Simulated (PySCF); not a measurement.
Ga(H)(Cl)2(NH3) (Cl₂GaH₄N), SMILES N.[Cl][GaH][Cl] (of its parts, which are bonded in the computed structure), neutral, multiplicity 1. Atoms are numbered in the order given.

```xyz
8

Ga     0.5368    -0.1034     0.0000
H      2.0554    -0.4467     0.0000
Cl    -0.3731     0.6923     1.8226
Cl    -0.3731     0.6923    -1.8226
N     -0.5369    -1.9043     0.0000
H     -1.1348    -1.8969     0.8288
H      0.0150    -2.7622     0.0000
H     -1.1348    -1.8969    -0.8288
```
Charge 0, spin multiplicity 1.

Geometry optimised at PBE0-D3(BJ)/def2-SVP. The structure was generated by enumeration; whether it is a known compound was not checked.

Computed with TDA-M06-2X/def2-SVPD in PySCF 2.14.0.

Vertical excitations. The molecule is in vacuum. State labels are in the subgroup Cs.

| state | symmetry | energy (eV) | λ (nm) | f | main pairs |
|---|---|---|---|---|---|
| S1 | A' | 7.26 | 171 | 0.028 | HOMO→LUMO 85 % |
| S2 | A" | 7.38 | 168 | 0.026 | HOMO−1→LUMO 81 % |
| S3 | A" | 7.58 | 164 | 0.017 | HOMO−2→LUMO 47 %, HOMO−1→LUMO+1 34 % |
| S4 | A' | 7.59 | 163 | 0.147 | HOMO→LUMO+1 69 % |
| S5 | A" | 7.62 | 163 | 0.001 | HOMO−1→LUMO+1 31 %, HOMO−2→LUMO 22 %, HOMO−2→LUMO+1 18 %, HOMO→LUMO+3 9 % |
| S6 | A' | 7.80 | 159 | 0.198 | HOMO−3→LUMO 78 % |
| S7 | A" | 7.88 | 157 | 0.004 | HOMO−2→LUMO+1 58 %, HOMO−2→LUMO 17 % |
| S8 | A' | 7.99 | 155 | 0.005 | HOMO−3→LUMO+1 67 % |
| S9 | A" | 8.35 | 149 | 0.146 | HOMO→LUMO+3 66 % |
| S10 | A' | 8.39 | 148 | 0.094 | HOMO→LUMO+2 61 % |
| T1 | A' | 6.98 | 178 | 0 | HOMO→LUMO+1 73 % |
| T2 | A' | 7.15 | 174 | 0 | HOMO→LUMO 85 % |
| T3 | A" | 7.19 | 172 | 0 | HOMO−1→LUMO+1 54 %, HOMO−1→LUMO 19 % |
| T4 | A" | 7.38 | 168 | 0 | HOMO−2→LUMO+1 31 %, HOMO−1→LUMO 23 %, HOMO−2→LUMO 10 %, HOMO−1→LUMO+1 10 % |
Triplets are in the Tamm–Dancoff approximation.
